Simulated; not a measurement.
# Energy profile

The step: C₃H₁₀Si (CC(C)[SiH3]) → C₃H₆ (C=CC) + SiH₄; bonds formed: Si1–H5; bonds broken: Si1–C2, C4–H5 (atoms numbered as in the saddle structure below).

Si1  (0.677, -0.702, 1.274)
C2  (-0.675, -0.042, -0.332)
C3  (-0.135, -0.240, -1.723)
C4  (-0.444, 1.150, 0.372)
H5  (0.620, 0.889, 1.526)
H6  (-0.597, -0.809, 2.050)
H7  (1.692, -0.407, 0.217)
H8  (1.428, -1.828, 1.964)
H9  (-1.599, -0.563, -0.106)
H10  (-0.819, 0.188, -2.464)
H11  (0.834, 0.247, -1.844)
H12  (-0.008, -1.297, -1.965)
H13  (0.190, 1.913, -0.070)
H14  (-1.164, 1.501, 1.102)
(Å)

Electronic energies by CCSD(T) at an estimated basis limit (MP2 extrapolated from triple and quadruple zeta, plus CCSD(T) − MP2 in triple zeta), on PBE0-D4/def2-TZVP structures; C$_{3}$H$_{10}$Si, singlet; no counterpoise correction. Basis: def2-TZVPP and def2-QZVPP; cores frozen in the correlated methods. Extrapolation: Hartree–Fock as exp(−7.88 √X), correlation as X^−2.97.

(1) Give the profile in kJ/mol, counted from the start structure. (Judge from chemistry; the value comes from the calculation.)

T1 diagnostic: at most 0.016.

Results:

(1) The calculation gives:
```tsv
point	kJ/mol
start structure	0.0
saddle	347.7
end structure	113.8
separated: SiH$_{4}$ (Si1, H5, H6, H7, H8; singlet) + C$_{3}$H$_{6}$ (linked as [CH2][CH][CH3]; C2, C3, C4, H9, H10, H11, H12, H13, H14; singlet)	122.1
```

For scale, one of the runs: CCSD(T)/def2-TZVPP, 275 basis functions, launched by `dft run in.yaml --threads 4 --pin off --events-out ev --progress --plain --max-ram 9574MiB`. Time: 2.9 min of wall clock on 4 CPU threads of an Arm Neoverse V2; the host was shared. Peak host memory: 7.4 GiB.
